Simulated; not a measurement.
All-electron atom: Db I in [Rn] 5f14 6d2 7s2 7p1 (not the ground configuration).

Method: Dirac Kohn-Sham, PBE, spin-unpolarised, spherical densities, finite nucleus; open shells fill j = l - 1/2 first; Fermi nuclear charge, rms radius 5.96 fm (estimated from 0.836 A^(1/3) + 0.57 fm); computed with a radial shooting solver on a logarithmic mesh with Libxc functionals.

Energy parts (hartree):
total: -39719.1990
kinetic: 53123.0342
electron-nucleus: -106696.0529
Hartree: 14470.9191
exchange-correlation: -617.0994

Orbitals (lengths in bohr, moments of r in powers of bohr; r(max) is where P^2 peaks; r(90%) holds 90 % of the orbital's charge):
| orbital | occ. | eigenvalue (hartree) | r(90%) | <r^4> | <r^2> | r(max) | small-component weight |
|---|---|---|---|---|---|---|---|
| 1s1/2 | 2 | -5919.459 | 0.0208 | 9.346e-08 | 0.0001759 | 0.006218 | 1.75e-01 |
| 2s1/2 | 2 | -1166.322 | 0.0729 | 0.00001173 | 0.002528 | 0.03911 | 4.24e-02 |
| 2p1/2 | 2 | -1132.494 | 0.0621 | 6.344e-06 | 0.001673 | 0.02654 | 4.28e-02 |
| 2p3/2 | 4 | -854.2490 | 0.0784 | 0.00001576 | 0.002825 | 0.03734 | 3.38e-02 |
| 3s1/2 | 2 | -306.4543 | 0.177 | 0.0004183 | 0.01652 | 0.1116 | 1.48e-02 |
| 3p1/2 | 2 | -290.3376 | 0.169 | 0.0003433 | 0.01457 | 0.1021 | 1.49e-02 |
| 3p3/2 | 4 | -224.0655 | 0.199 | 0.0006625 | 0.02056 | 0.1232 | 1.22e-02 |
| 3d3/2 | 4 | -198.7975 | 0.177 | 0.0004048 | 0.01516 | 0.09369 | 1.21e-02 |
| 3d5/2 | 6 | -186.5999 | 0.185 | 0.0004822 | 0.01671 | 0.09903 | 1.15e-02 |
| 4s1/2 | 2 | -84.04224 | 0.368 | 0.007998 | 0.07477 | 0.2470 | 5.65e-03 |
| 4p1/2 | 2 | -76.36157 | 0.367 | 0.007838 | 0.07317 | 0.2417 | 5.57e-03 |
| 4p3/2 | 4 | -57.98285 | 0.423 | 0.01391 | 0.09801 | 0.2809 | 4.54e-03 |
| 4d3/2 | 4 | -45.94266 | 0.423 | 0.01356 | 0.09431 | 0.2671 | 4.32e-03 |
| 4d5/2 | 6 | -42.78568 | 0.438 | 0.01568 | 0.1016 | 0.2777 | 4.09e-03 |
| 4f5/2 | 6 | -26.92946 | 0.425 | 0.01373 | 0.08959 | 0.2295 | 3.74e-03 |
| 4f7/2 | 8 | -26.02794 | 0.433 | 0.01470 | 0.09290 | 0.2340 | 3.65e-03 |
| 5s1/2 | 2 | -20.16731 | 0.727 | 0.1240 | 0.2983 | 0.4977 | 2.04e-03 |
| 5p1/2 | 2 | -16.88046 | 0.750 | 0.1396 | 0.3140 | 0.5051 | 1.93e-03 |
| 5p3/2 | 4 | -11.91508 | 0.868 | 0.2509 | 0.4206 | 0.5815 | 1.53e-03 |
| 5d3/2 | 4 | -7.11715 | 0.956 | 0.3638 | 0.4944 | 0.6089 | 1.29e-03 |
| 5d5/2 | 6 | -6.39372 | 0.996 | 0.4290 | 0.5361 | 0.6319 | 1.21e-03 |
| 6s1/2 | 2 | -3.11991 | 1.58 | 2.744 | 1.385 | 1.025 | 5.22e-04 |
| 6p1/2 | 2 | -2.07498 | 1.75 | 4.133 | 1.671 | 1.096 | 4.32e-04 |
| 6p3/2 | 4 | -1.24025 | 2.15 | 9.384 | 2.489 | 1.308 | 2.89e-04 |
| 5f5/2 | 6 | -0.98047 | 1.38 | 1.700 | 0.9412 | 0.7159 | 7.46e-04 |
| 5f7/2 | 8 | -0.85800 | 1.43 | 1.960 | 1.002 | 0.7310 | 7.10e-04 |
| 7s1/2 | 2 | -0.26777 | 4.48 | 175.1 | 10.58 | 2.609 | 6.43e-05 |
| 6d3/2 | 2 | -0.18060 | 3.64 | 80.74 | 6.398 | 1.739 | 1.17e-04 |
| 6d5/2 | 0 | -0.13559 | 4.04 | 123.3 | 7.768 | 1.866 | 9.71e-05 |
| 7p1/2 | 1 | -0.10279 | 6.10 | 603.2 | 18.72 | 3.254 | 3.50e-05 |
| 7p3/2 | 0 | -0.05207 | 8.08 | 1842 | 32.34 | 4.161 | 1.99e-05 |

The highest occupied level is 7p1/2 at -2.797 eV. The configuration is held as typed, so some empty levels lie below it. Summed over all electrons, <r^2> = 93.78 bohr^2, which gives a Langevin (diamagnetic) susceptibility term of -74.3 x 10^-6 cm^3/mol. The electron density at the nucleus is 1.878e+07 e/bohr^3.

Timing: the calculation behind this needed 0.25 s (wall time) on one thread (processor not recorded).
